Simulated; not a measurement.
Start from `[OH][GeH2][C]1=CN1` and change one atom or group to get `OC1=CN1`.

PBE0-D4/def2-TZVP geometries, multiplicity 1. Each molecule was computed in one conformer, which needn't be the lowest.

Scalar relativity is left out up to krypton.

| property | `[OH][GeH2][C]1=CN1` |
| --- | --- |
| size of the dipole moment (B3LYP/def2-TZVPP) / D | 0.77 |
| size of the dipole moment (ωB97M-V/def2-TZVPP) / D | 0.78 |
| HOMO–LUMO gap (B3LYP/def2-TZVPP) / eV | 4.85 |
| HOMO energy (PBE0/def2-TZVPP) / eV | -6.20 |
| HOMO–LUMO gap (PBE/def2-TZVPP) / eV | 3.07 |
| HOMO energy (B3LYP/def2-TZVPP) / eV | -5.99 |

(1) What does the change do to each property? (An estimate is asked.)

Results:

(1) The program gave:
| property | `OC1=CN1` | shift |
| --- | --- | --- |
| size of the dipole moment (B3LYP/def2-TZVPP) / D | 1.41 | 0.64 |
| size of the dipole moment (ωB97M-V/def2-TZVPP) / D | 1.41 | 0.63 |
| HOMO–LUMO gap (B3LYP/def2-TZVPP) / eV | 5.84 | 0.99 |
| HOMO energy (PBE0/def2-TZVPP) / eV | -5.86 | 0.34 |
| HOMO–LUMO gap (PBE/def2-TZVPP) / eV | 4.18 | 1.11 |
| HOMO energy (B3LYP/def2-TZVPP) / eV | -5.67 | 0.32 |

With PBE0 the HOMO rises by 0.34 eV and the LUMO rises by 1.47 eV, so the gap widens by about 1.13 eV. PBE moves the HOMO by 0.34 eV and ωB97M-V by 0.33 eV. Dipoles are sizes alone; their direction can turn.

B3LYP here is the variant with VWN-RPA as its local correlation; programs differ in this.

Positive LUMOs are unbound, so they and the gaps depend on the basis.

Wall times of runs on species here (7 to 10 atoms): PBE0-D4/def2-TZVPP single point (2 runs), 1.4 to 3.1 s each on 2 to 4 threads; B97M-V/def2-TZVPP single point, 5.5 s on 2 threads; PBE0-D4/def2-TZVP relaxation (2 runs), 22 to 46 s each on 2 to 4 threads; PBE0-D4/def2-TZVP vibrational analysis, 46 s on 2 threads. They ran on Arm Neoverse V1 or Arm Neoverse V2. The hosts were shared, and the program was a development build.
